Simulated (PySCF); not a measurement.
## Ionisation energy of Po(2+) by level of theory

Po(2+) [Xe] 4f14 5d10 6s2 6p2 (3P) → Po(3+) [Xe] 4f14 5d10 6s2 6p1 (2P), as a difference of total energies. All numbers are calculated (PySCF 2.14, the spin-free X2C one-electron Hamiltonian (Gaussian nucleus), in x2c-TZVPPall with one added diffuse shell each of s, p, d, f type (12s8p7d4f, 99 functions)). Correlated levels: valence: [Xe] 4f14 5d10 frozen. The calculations carry no spin-orbit coupling.

| method | ionisation energy (eV) |
| --- | --- |
| UHF | 25.655 |
| MP2 (valence) | 25.925 |
| SCS-MP2 (valence) | 25.869 |
| CCSD (valence) | 25.961 |
| CCSD(T) (valence) | 25.974 |

Task: How much does correlation contribute at CCSD(T) (valence)?

Result: 25.974 − (25.655) = 0.319 eV, measured against UHF.

Spin-orbit coupling is strong in these open shells (close to jj coupling). The scalar numbers leave it out and a first-order estimate fails, so it can dominate the gap to the real levels.

Errors of the correlated levels include the incompleteness of this basis and the frozen core.

For comparison: 27.3 ± 0.7 eV (semi-empirical (NIST evaluation); NIST Atomic Spectra Database, ionization energies).
